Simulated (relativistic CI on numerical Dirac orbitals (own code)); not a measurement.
A reference radial Dirac CI calculation of Rf⁶²⁺ gave the lowest total energy -35484.73360 Ha in 10 SCF steps, from this input:

```
atom Rf  Z=104  charge=62  electrons=42
nucleus A=267  rms_radius_fm=5.9532
hamiltonian dirac-coulomb  breit=on  qed=on  c_scale=1
orbitals kli  potential=per-configuration
slater_scale 1
correlation none
mixing on
grid step=0.0125 r_max=2.4
scf mixing=0.4 start=green max_iterations=150 tolerance=2e-08 node_fill=0.05
configurations
  [Kr] 4d6
end
```

One setting was then changed (and the iteration limit cut to 61), and the output read:

```
SCF 1: [Kr] 4d6
 iter      energy (Ha)   residual   last orbital (Ha)
    1    -27742.521147   8.30e+00   -234.33892
    2    -27955.813982   4.71e+00   -197.91675
    3    -28053.049065   1.87e-01   -157.39869
    4    -28053.177127   1.34e-01   -157.33832
    5    -28053.327357   3.88e-03   -156.65520
    6    -28053.327530   4.21e-04   -156.67569
    7    -28053.327547   3.16e-05   -156.67534
    8    -28053.327548   1.81e-05   -156.67524
    9    -28053.327548   6.87e-07   -156.67506
   10    -28053.327548   2.23e-07   -156.67505
   11    -28053.327548   2.28e-10   -156.67505
orbital energies (Ha): 3p3/2 -347.5847  3d3/2 -330.8953  3d5/2 -318.3950  4s -157.2179  4p1/2 -177.4642  4p3/2 -169.1409  4d3/2 -160.8291  4d5/2 -156.6750
configuration averages (Ha): Dirac-Coulomb, Breit, QED
  4d6                         -28053.327548   31.077506   11.573996
levels: no., configuration, term, J, E (cm-1), weight
   1 4d6                    3F   4                0.0  0.43
   2 4d6                    3P   2            44274.2  0.35
   3 4d6                    3P   0           153907.1  0.59
   4 4d6                    5D   3           845861.2  0.53
   5 4d6                    5D   4           848037.4  0.47
   6 4d6                    5D   1           873219.7  0.40
   7 4d6                    3G   5           894023.1  0.63
   8 4d6                    3H   6           895976.7  0.63
   9 4d6                    3F   2           933354.4  0.46
  10 4d6                    3D   3           942435.3  0.35
  11 4d6                    3P   0           984875.5  0.53
  12 4d6                    3P   1          1019563.8  0.75
  13 4d6                    1G   4          1021103.1  0.50
  14 4d6                    3F   3          1027034.9  0.58
lowest total energy -28017.360389 Ha
end: converged
```

Q: Which setting was changed?
A. charge
B. nuclear radius
C. SCF mixing
D. configuration list

A: B. The nuclear radius 595.3235 fm. This setting is bad on purpose; its numbers may not be properties of the ion.
